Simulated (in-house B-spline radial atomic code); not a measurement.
RPA and G0W0 on TPSS: Mt4+

Configuration [Rn] 5f14 6d5, highest spin, mean-field start TPSS. Computed with an all-electron radial atomic-structure program (B-spline basis): all electrons, scalar-relativistic (spin-free one-electron X2C), finite nucleus, each spin shell either full or empty, empty states to l = 9 with an (l + 1/2)⁻⁴ tail; G0W0 by contour deformation at full frequency.

Without the two-electron picture change, the correlation of inner shells comes somewhat too large for so heavy an element.

Command:
```bash
python run_gw.py task.json out
```
Settings (radii: box in bohr, nucleus in fm):
```
Z                        109
electrons                105
configuration            [Rn] 5f14 6d5
hamiltonian              x2c
method                   tpss,tpss
lmax                     9
rms_radius               6.01962
spin_polarised           True
box_radius               11.96
intervals                66
```

Run time, properties included: 12 s on 1 thread of Arm Neoverse V2, on a shared host.

Energies (hartree):

```tsv
term	value
mean-field total	-43679.67421
Hartree-Fock functional on these orbitals	-43667.70775
direct second order	-11.611
second-order exchange	2.8062
SOSEX correction	2.6617
```

(1) What is the RPA correlation energy, and what remains with SOSEX?

Quasi-particle levels (eV):

```csv
level,occupied,mean field,Σx - vxc,Σc,QP weight,G0W0
6d up,yes,-47.54,-6.24,?,?,?
5f down,yes,-93.01,-14.13,3.48,0.892,-103.65
6p down,yes,-93.33,-8.85,0.04,0.903,-102.14
7s up,no,-44.81,5.89,-1.92,0.947,-40.84
```

G0W0 = mean field + (Σx - vxc) + Σc, with Σc (partial-wave tail included) taken at the quasi-particle energy. Only the outer levels were computed. Levels of low weight are left out.

(2) Where does G0W0 put 6d up?

Results:

(1) RPA gives -10.266 hartree (-2.66 eV per electron); RPA + SOSEX gives -7.6047, and the second-order doubles -8.8051 hartree (no singles). RPA lacks exchange-type terms and so overcorrelates at short range.

(2) At -54.56 eV, with Σc = -0.78 eV and a quasi-particle weight of 0.899. The tabulated removal energy is 50 ± 1.9 eV (NIST, tabulated theory); the calculation leaves out spin-orbit coupling, Breit and QED terms, and what these don't explain is the method's own error.
